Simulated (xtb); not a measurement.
Intended: BiI3, triplet, geometry from GFN2-xTB (such geometries of metal compounds can be far from the true shape) (a higher spin typed on purpose: for a closed-shell molecule this is an excited state), atoms displaced at random by about 0.06 Å a coordinate, xtb with GFN2-xTB.

Here is a job for xtb.
```
$ xtb mol.xyz --gfn 2 --chrg 0 --uhf 2 --ohess --alpb acetonittrile --json

# file mol.xyz
4

Bi    -0.22835541    -0.24377167    -0.00984295
I      0.85802170    -2.93292749     0.12678872
I      2.01982126     1.65321386     0.12666248
I     -2.58356657     1.57312204    -0.09580505
```

Output, abridged:

```
   ID    Z sym.   atoms
    1   83 Bi     1
    2   53 I      2-4

           -------------------------------------------------
          |                Calculation Setup                |
           -------------------------------------------------

########################################################################
[ERROR] Program stopped due to fatal error
-2- Could not setup defaults
-1- solv_model_loadInternalParam: solvent: 'acetonittrile' is not parametrized
########################################################################
```

Task: Diagnose this run.

Result: The solvent name is misspelt. The program stops before any SCF cycle: `-1- solv_model_loadInternalParam: solvent: 'acetonittrile' is not parametrized`. Mend: a solvent from the ALPB list, or none as in the mended run.
```diff
-$ xtb mol.xyz --gfn 2 --chrg 0 --uhf 2 --ohess --alpb acetonittrile --json
+$ xtb mol.xyz --gfn 2 --chrg 0 --uhf 2 --ohess --json
```
The mended run converges to -13.87908 Eh.
